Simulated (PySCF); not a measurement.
PySCF input for B(All)(F)(OH) (C3H6BFO), SMILES C=CCB(O)F, M06-2X/def2-TZVP. Geometry optimised at B3LYP-D3(BJ)/def2-SVP. The structure was generated by enumeration, and PubChem lists no compound with its InChIKey, so it may never have been made. The values are those of a single conformer.

```python
import numpy as np
from pyscf import gto, scf, dft, lo
from pyscf.data import radii
from pyscf.prop.polarizability import rks as pol

mol = gto.M(
    atom='''
    B     0.51564427    0.54599781    0.66684902
    C     0.31988286   -0.94517527    0.15536700
    C    -0.96378942   -1.12322120   -0.60073700
    C    -1.12028668   -0.94858984   -1.91941672
    H     0.39281904   -1.63791536    1.00963663
    H     1.19024182   -1.16044755   -0.49338702
    H    -1.85211208   -1.34909014    0.00339497
    H    -0.26861333   -0.72856254   -2.57302707
    H    -2.09871969   -1.04515922   -2.39736591
    F     1.38026391    0.79903875    1.65021310
    O    -0.13071573    1.59830256    0.12871850
    H    -0.73332722    1.31533431   -0.57644213
    ''',
    basis='def2-TZVP',
    charge=0,
    spin=0,
    max_memory=1600,
    verbose=4,
)
mf = dft.RKS(mol, xc='m06-2x').density_fit(auxbasis='def2-universal-jkfit')
mf.grids.level = 4
mf.conv_tol = 1e-10
mf.max_cycle = 100
mf.kernel()
mf.analyze()

# [left out here: the lines that compute and print the populations, bond orders and multipoles]
```

Program output:

```
PySCF version 2.14.0

[INPUT] verbose = 4
[INPUT] num. atoms = 12
[INPUT] num. electrons = 46
[INPUT] charge = 0
[INPUT] spin (= nelec alpha-beta = 2S) = 0
[INPUT] symmetry False subgroup None
[INPUT] Mole.unit = angstrom
[INPUT] Symbol           X                Y                Z      unit          X                Y                Z       unit  Magmom
[INPUT]  1 B      0.515644270000   0.545997810000   0.666849020000 AA    0.974426448001   1.031786325512   1.260162014235 Bohr   0.0
[INPUT]  2 C      0.319882860000  -0.945175270000   0.155367000000 AA    0.604490997343  -1.786122400012   0.293601078795 Bohr   0.0
[INPUT]  3 C     -0.963789420000  -1.123221200000  -0.600737000000 AA   -1.821298045553  -2.122580445305  -1.135228402893 Bohr   0.0
[INPUT]  4 C     -1.120286680000  -0.948589840000  -1.919416720000 AA   -2.117035006198  -1.792575002145  -3.627171919711 Bohr   0.0
[INPUT]  5 H      0.392819040000  -1.637915360000   1.009636630000 AA    0.742320402115  -3.095211445618   1.907936716029 Bohr   0.0
[INPUT]  6 H      1.190241820000  -1.160447550000  -0.493387020000 AA    2.249231061804  -2.192928051423  -0.932366341215 Bohr   0.0
[INPUT]  7 H     -1.852112080000  -1.349090140000   0.003394970000 AA   -3.499984583199  -2.549410881951   0.006415563501 Bohr   0.0
[INPUT]  8 H     -0.268613330000  -0.728562540000  -2.573027070000 AA   -0.507605627107  -1.376783665217  -4.862316473392 Bohr   0.0
[INPUT]  9 H     -2.098719690000  -1.045159220000  -2.397365910000 AA   -3.966005426332  -1.975064682364  -4.530364990269 Bohr   0.0
[INPUT] 10 F      1.380263910000   0.799038750000   1.650213100000 AA    2.608320769521   1.509964400415   3.118450806169 Bohr   0.0
[INPUT] 11 O     -0.130715730000   1.598302560000   0.128718500000 AA   -0.247016929873   3.020354102591   0.243242712165 Bohr   0.0
[INPUT] 12 H     -0.733327220000   1.315334310000  -0.576442130000 AA   -1.385787605489   2.485621608144  -1.089317752361 Bohr   0.0

nuclear repulsion = 214.670282407035
number of shells = 90
number of NR pGTOs = 324
number of NR cGTOs = 222
basis = def2-TZVP
ecp = {}


[settings echo left out]
init E= -318.659408249289
  HOMO = -0.292644824012495  LUMO = -0.0442911004703284  gap/eV = 6.75805
cycle= 1 E= -317.863914709894  delta_E= 0.795  |g|= 0.702  |ddm|= 2.49
  HOMO = -0.312596529507687  LUMO = 0.0278746774114148  gap/eV = 9.26469
cycle= 2 E= -317.855658492572  delta_E= 0.00826  |g|= 0.803  |ddm|= 0.99
  HOMO = -0.325406464115325  LUMO = 0.0224386543342219  gap/eV = 9.46535
cycle= 3 E= -317.956014868519  delta_E= -0.1  |g|= 0.0605  |ddm|= 0.523
  HOMO = -0.332846344200654  LUMO = 0.01829679250746  gap/eV = 9.55509
cycle= 4 E= -317.95662490138  delta_E= -0.00061  |g|= 0.0349  |ddm|= 0.0617
  HOMO = -0.329292545845316  LUMO = 0.0214549037648055  gap/eV = 9.54432
cycle= 5 E= -317.956872334986  delta_E= -0.000247  |g|= 0.00762  |ddm|= 0.0248
  HOMO = -0.32903468752799  LUMO = 0.0215226504896968  gap/eV = 9.53915
cycle= 6 E= -317.956882603424  delta_E= -1.03e-05  |g|= 0.00293  |ddm|= 0.0064
  HOMO = -0.329339797565392  LUMO = 0.0213406531360789  gap/eV = 9.54250
cycle= 7 E= -317.956884500496  delta_E= -1.9e-06  |g|= 0.000596  |ddm|= 0.00221
  HOMO = -0.32931551160873  LUMO = 0.0213537655734619  gap/eV = 9.54220
cycle= 8 E= -317.956884587709  delta_E= -8.72e-08  |g|= 0.000271  |ddm|= 0.000647
  HOMO = -0.329300973052678  LUMO = 0.0213708537137229  gap/eV = 9.54227
cycle= 9 E= -317.956884602667  delta_E= -1.5e-08  |g|= 7.6e-05  |ddm|= 0.00021
  HOMO = -0.329305506319532  LUMO = 0.0213673062298483  gap/eV = 9.54229
cycle= 10 E= -317.956884604021  delta_E= -1.35e-09  |g|= 1.66e-05  |ddm|= 7.64e-05
  HOMO = -0.329306430875395  LUMO = 0.0213666851702534  gap/eV = 9.54230
cycle= 11 E= -317.956884604104  delta_E= -8.33e-11  |g|= 2.51e-06  |ddm|= 2.1e-05
  HOMO = -0.329306072117724  LUMO = 0.0213670130254187  gap/eV = 9.54230
Extra cycle  E= -317.956884604104  delta_E=    0  |g|= 1.81e-06  |ddm|= 5.61e-06
converged SCF energy = -317.956884604104
**** SCF Summaries ****
Total Energy =                        -317.956884604104062
Nuclear Repulsion Energy =             214.670282407035188
One-electron Energy =                 -859.748014326028624
Two-electron Energy =                  327.120847314889375
Two-electron Coulomb Energy =          368.704588032512277
DFT Exchange-Correlation Energy =      -41.583740717622931
HOMO-LUMO gap [eV] =                     9.542300686654384
**** MO energy ****
MO #1   energy= -25.236480074176   occ= 2
MO #2   energy= -19.6472010602212  occ= 2
MO #3   energy= -10.5644936611247  occ= 2
MO #4   energy= -10.5478920744201  occ= 2
MO #5   energy= -10.5376065731697  occ= 2
MO #6   energy= -7.11342630542564  occ= 2
MO #7   energy= -1.34592554234094  occ= 2
MO #8   energy= -1.1608749573655   occ= 2
MO #9   energy= -0.902757399310214 occ= 2
MO #10  energy= -0.792032171607499 occ= 2
MO #11  energy= -0.669844602731741 occ= 2
MO #12  energy= -0.651073006372341 occ= 2
MO #13  energy= -0.602173460884885 occ= 2
[...]
pop of  2 C 2s            0.99635
pop of  2 C 3s            0.00299
pop of  2 C 4s            0.00029
pop of  2 C 5s            0.00008
pop of  2 C 2px           1.04420
pop of  2 C 2py           0.96121
pop of  2 C 2pz           1.06053
pop of  2 C 3px           0.00306
pop of  2 C 3py           0.00433
pop of  2 C 3pz           0.00401
pop of  2 C 4px           0.00030
pop of  2 C 4py           0.00036
pop of  2 C 4pz           0.00061
pop of  2 C 3dxy          0.00044
pop of  2 C 3dyz          0.00125
pop of  2 C 3dz^2         0.00172
pop of  2 C 3dxz          0.00086
pop of  2 C 3dx2-y2       0.00108
pop of  2 C 4dxy          0.00010
pop of  2 C 4dyz          0.00010
pop of  2 C 4dz^2         0.00019
pop of  2 C 4dxz          0.00051
pop of  2 C 4dx2-y2       0.00010
pop of  2 C 4f-3          0.00015
pop of  2 C 4f-2          0.00011
pop of  2 C 4f-1          0.00012
pop of  2 C 4f+0          0.00078
pop of  2 C 4f+1          0.00026
pop of  2 C 4f+2          0.00039
pop of  2 C 4f+3          0.00019
pop of  3 C 1s            1.99995
pop of  3 C 2s            1.02627
pop of  3 C 3s            0.00319
pop of  3 C 4s            0.00058
pop of  3 C 5s            0.00007
pop of  3 C 2px           1.11428
pop of  3 C 2py           1.04636
pop of  3 C 2pz           1.06975
pop of  3 C 3px           0.00311
pop of  3 C 3py           0.00566
pop of  3 C 3pz           0.00528
pop of  3 C 4px           0.00024
pop of  3 C 4py           0.00055
pop of  3 C 4pz           0.00084
pop of  3 C 3dxy          0.00024
pop of  3 C 3dyz          0.00103
pop of  3 C 3dz^2         0.00209
pop of  3 C 3dxz          0.00090
pop of  3 C 3dx2-y2       0.00150
pop of  3 C 4dxy          0.00003
pop of  3 C 4dyz          0.00006
pop of  3 C 4dz^2         0.00007
pop of  3 C 4dxz          0.00050
pop of  3 C 4dx2-y2       0.00006
pop of  3 C 4f-3          0.00012
pop of  3 C 4f-2          0.00009
pop of  3 C 4f-1          0.00013
pop of  3 C 4f+0          0.00072
pop of  3 C 4f+1          0.00026
pop of  3 C 4f+2          0.00050
pop of  3 C 4f+3          0.00025
pop of  4 H 1s            0.85923
pop of  4 H 2s            0.00422
pop of  4 H 3s            0.00238
pop of  4 H 2px           0.00005
pop of  4 H 2py           0.00030
pop of  4 H 2pz           0.00039
pop of  5 H 1s            0.85706
pop of  5 H 2s            0.00378
pop of  5 H 3s            0.00230
pop of  5 H 2px           0.00041
pop of  5 H 2py           0.00015
pop of  5 H 2pz           0.00021
pop of  6 H 1s            0.87668
pop of  6 H 2s            0.00481
pop of  6 H 3s            0.00262
pop of  6 H 2px           0.00056
pop of  6 H 2py           0.00017
pop of  6 H 2pz           0.00026
pop of  7 H 1s            0.87848
pop of  7 H 2s            0.00449
pop of  7 H 3s            0.00251
pop of  7 H 2px           0.00046
pop of  7 H 2py           0.00017
pop of  7 H 2pz           0.00035
pop of  8 H 1s            0.86795
pop of  8 H 2s            0.00501
pop of  8 H 3s            0.00260
pop of  8 H 2px           0.00062
pop of  8 H 2py           0.00015
pop of  8 H 2pz           0.00019
pop of  9 F 1s            1.99999
pop of  9 F 2s            1.76898
pop of  9 F 3s            0.00289
pop of  9 F 4s            0.00074
pop of  9 F 5s            0.00002
pop of  9 F 2px           1.81381
pop of  9 F 2py           1.92488
pop of  9 F 2pz           1.79497
pop of  9 F 3px           0.00087
pop of  9 F 3py           0.00406
pop of  9 F 3pz           0.00065
pop of  9 F 4px           0.00053
pop of  9 F 4py           0.00035
pop of  9 F 4pz           0.00055
pop of  9 F 3dxy          0.00075
pop of  9 F 3dyz          0.00091
pop of  9 F 3dz^2         0.00176
pop of  9 F 3dxz          0.00339
pop of  9 F 3dx2-y2       0.00110
pop of  9 F 4dxy          0.00009
pop of  9 F 4dyz          0.00010
pop of  9 F 4dz^2         0.00019
pop of  9 F 4dxz          0.00048
pop of  9 F 4dx2-y2       0.00013
pop of  9 F 4f-3          0.00003
pop of  9 F 4f-2          0.00006
pop of  9 F 4f-1          0.00003
pop of  9 F 4f+0          0.00004
pop of  9 F 4f+1          0.00015
pop of  9 F 4f+2          0.00011
pop of  9 F 4f+3          0.00003
pop of  10 O 1s           1.99998
pop of  10 O 2s           1.56459
pop of  10 O 3s           0.00312
pop of  10 O 4s           0.00095
pop of  10 O 5s           0.00003
pop of  10 O 2px          1.59597
pop of  10 O 2py          1.75814
pop of  10 O 2pz          1.56758
pop of  10 O 3px          0.00371
pop of  10 O 3py          0.00293
pop of  10 O 3pz          0.00404
pop of  10 O 4px          0.00048
pop of  10 O 4py          0.00070
pop of  10 O 4pz          0.00052
pop of  10 O 3dxy         0.00353
pop of  10 O 3dyz         0.00337
pop of  10 O 3dz^2        0.00098
pop of  10 O 3dxz         0.00220
pop of  10 O 3dx2-y2      0.00225
pop of  10 O 4dxy         0.00022
pop of  10 O 4dyz         0.00019
pop of  10 O 4dz^2        0.00007
pop of  10 O 4dxz         0.00020
pop of  10 O 4dx2-y2      0.00018
pop of  10 O 4f-3         0.00003
pop of  10 O 4f-2         0.00043
pop of  10 O 4f-1         0.00002
pop of  10 O 4f+0         0.00011
pop of  10 O 4f+1         0.00033
pop of  10 O 4f+2         0.00023
pop of  10 O 4f+3         0.00014
pop of  11 H 1s           0.62261
pop of  11 H 2s           0.00725
pop of  11 H 3s           0.00560
pop of  11 H 2px          0.00127
pop of  11 H 2py          0.00116
pop of  11 H 2pz          0.00122
 [note: PySCF takes these on meta-Lowdin orbitals]
 ** Mulliken atomic charges  **
charge of    0B =      0.58994
charge of    1C =     -0.36112
charge of    2C =     -0.08660
charge of    3C =     -0.28468
charge of    4H =      0.13344
charge of    5H =      0.13610
charge of    6H =      0.11489
charge of    7H =      0.11354
charge of    8H =      0.12347
charge of    9F =     -0.32261
charge of   10O =     -0.51723
charge of   11H =      0.36088
Dipole moment(X, Y, Z, Debye): -1.27628, -1.62636, -1.58681
Mulliken charges [ 0.4238 -0.3786 -0.1368 -0.3415  0.1605  0.1675  0.1498  0.1453  0.1448
 -0.2785 -0.4046  0.3484] spin [0. 0. 0. 0. 0. 0. 0. 0. 0. 0. 0. 0.]
lowdin charges [-0.8764 -0.205  -0.1954 -0.2284  0.1712  0.181   0.1493  0.1275  0.1263
  0.314   0.2144  0.2214] spin [0. 0. 0. 0. 0. 0. 0. 0. 0. 0. 0. 0.]
meta_lowdin charges [ 0.5899 -0.3611 -0.0866 -0.2847  0.1334  0.1361  0.1149  0.1135  0.1235
 -0.3226 -0.5172  0.3609] spin [0. 0. 0. 0. 0. 0. 0. 0. 0. 0. 0. 0.]
IAO charges [ 0.6796 -0.4651 -0.1171 -0.3396  0.1641  0.1655  0.1451  0.1417  0.1528
 -0.3484 -0.5591  0.3805] spin [0. 0. 0. 0. 0. 0. 0. 0. 0. 0. 0. 0.]
bond order B1-C2: Mayer 1.000, Wiberg (Lowdin) 1.171
bond order B1-C3: Mayer 0.025, Wiberg (Lowdin) 0.204
bond order C2-C3: Mayer 0.938, Wiberg (Lowdin) 1.221
bond order C2-C4: Mayer 0.002, Wiberg (Lowdin) 0.221
bond order C3-C4: Mayer 1.863, Wiberg (Lowdin) 2.162
bond order B1-H5: Mayer 0.010, Wiberg (Lowdin) 0.115
bond order C2-H5: Mayer 0.958, Wiberg (Lowdin) 0.801
bond order B1-H6: Mayer 0.015, Wiberg (Lowdin) 0.128
bond order C2-H6: Mayer 0.940, Wiberg (Lowdin) 0.783
bond order C3-H7: Mayer 0.958, Wiberg (Lowdin) 0.825
bond order C4-H7: Mayer -0.002, Wiberg (Lowdin) 0.112
bond order C3-H8: Mayer -0.020, Wiberg (Lowdin) 0.112
bond order C4-H8: Mayer 0.971, Wiberg (Lowdin) 0.888
bond order C3-H9: Mayer -0.010, Wiberg (Lowdin) 0.118
bond order C4-H9: Mayer 0.970, Wiberg (Lowdin) 0.894
bond order B1-F10: Mayer 1.125, Wiberg (Lowdin) 2.043
bond order B1-O11: Mayer 1.391, Wiberg (Lowdin) 2.046
bond order C2-O11: Mayer -0.021, Wiberg (Lowdin) 0.101
bond order B1-H12: Mayer 0.023, Wiberg (Lowdin) 0.154
bond order O11-H12: Mayer 0.848, Wiberg (Lowdin) 0.914
dipole / D [-1.2763 -1.6264 -1.5868] traceless quadrupole (Buckingham) / D A [[ 3.2875 -1.9963 -2.7661]
 [-1.9963 -5.097  -4.8163]
 [-2.7661 -4.8163  1.8095]]
ESP charges [ 0.6867 -0.5141  0.0676 -0.5743  0.1559  0.1681  0.1097  0.2254  0.2017
 -0.3003 -0.5985  0.3721]
Isotropic polarizability 52.0066055403
Polarizability anisotropy 12.5476954071
 [note: both in bohr^3. This anisotropy is taken from the diagonal elements alone, so it depends on the orientation; the off-diagonal elements (xy 1.54, xz 8.76, yz 1.09) make the true, rotation-invariant anisotropy considerably larger]
```

Self-consistency was reached.
